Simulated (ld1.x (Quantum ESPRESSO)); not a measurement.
**Building the RRKJ potential for U (Z = 92) (PBE, scalar-relativistic).**

- Element: uranium
- Generator: ld1.x (Quantum ESPRESSO) 7.5
- Type: norm-conserving RRKJ (Kleinman–Bylander form)
- Functional: PBE
- Relativity: scalar-relativistic
- Frozen core: [Xe] 4f14
- Valence charge: 24
- Reference configuration: 5d10 5f3 6s2 6p6 6d1 7s1 7p0 (charge +1)
- Partial waves: 6s (bound): rc 1.55 bohr; 5d (bound): rc 1.10 bohr; 5f (bound): rc 1.25 bohr; 6p (bound): rc 2.00 bohr
- Local potential: the p channel
- Core correction: Bessel-smoothed model core inside 0.85 bohr
- rho0: 0.005

Occupied shells without a wave of their own: 6d, 7s. They enter only through the test configuration that unscreens the potential, and ld1.x also counts them in the model core charge.

All-electron outer shells of the reference configuration (PBE, scalar-relativistic, ld1.x):

```json
{"shell": "5s", "level (eV)": "-316.34", "outermost node (bohr)": "0.37", "outermost maximum (bohr)": "0.63"}
{"shell": "5p", "level (eV)": "-213.27", "outermost node (bohr)": "0.41", "outermost maximum (bohr)": "0.71"}
{"shell": "5d", "level (eV)": "-105.03", "outermost node (bohr)": "0.43", "outermost maximum (bohr)": "0.80"}
{"shell": "6s", "level (eV)": "-53.94", "outermost node (bohr)": "0.78", "outermost maximum (bohr)": "1.35"}
{"shell": "6p", "level (eV)": "-29.31", "outermost node (bohr)": "0.89", "outermost maximum (bohr)": "1.61"}
{"shell": "5f", "level (eV)": "-9.38", "outermost node (bohr)": "0.44", "outermost maximum (bohr)": "1.05"}
{"shell": "7s", "level (eV)": "-9.29", "outermost node (bohr)": "1.74", "outermost maximum (bohr)": "3.33"}
{"shell": "6d", "level (eV)": "-7.87", "outermost node (bohr)": "1.07", "outermost maximum (bohr)": "2.35"}
{"shell": "7p", "level (eV)": "-5.34", "outermost node (bohr)": "2.19", "outermost maximum (bohr)": "4.44"}
```

Estimate the cutoffs (Ry, on a coarse ladder) from which the occupation-weighted sum of valence levels, in a spherical-Bessel basis at the reference potential, stays within 10 and 1 mRy of its value at 400 Ry.

160 Ry and 260 Ry.

Does the potential have ghost states?

No extra level below or beside the all-electron valence levels (s, d, f, p tested).

Which valence shell sets the plane-wave cutoff?

5d: its level needs 160 Ry to come within 1 mRy, against 110 Ry for 5f.

Its largest configuration-test error is +1548 meV (5d10 5f3 6s2 6p6 6d0 7s0 7p0), which is poor. 1 of 7 tests not solved or not reliable. Not counted: 5d10 5f3 6s2 6p6 6d1 7s0 7p1 (solver errors, printed error -2.3 eV).

ld1.x takes every shell without a wave as core, so the model core holds the 6d, 7s electrons as well and exchange and correlation see them twice. This cancels in the reference configuration, but the file is broken for other ones, and its errors say nothing about a proper core correction.

Cost: the run behind this took 4.3 s of wall time on one thread (processor not recorded).
